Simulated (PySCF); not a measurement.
Calculation: B3LYP-D3(BJ)/def2-TZVP in PySCF. Isolated molecules, 0 K electronic values unless said otherwise. B3LYP has the VWN-RPA correlation part, as in Gaussian. 

Reference species (SMILES): `C#CC(C)C` (neutral, multiplicity 1).

```json
{
 "HOMO": "-7.43 eV",
 "HOMO–LUMO gap": "8.05 eV"
}
```

Changed species: `CC1(C)C=C1`.

### Question
Give the shifts of the HOMO and HOMO–LUMO gap.

### Answer
the HOMO rises by 0.45 eV, to -6.98 eV; the HOMO–LUMO gap decreases by 1.18 eV, to 6.87 eV.
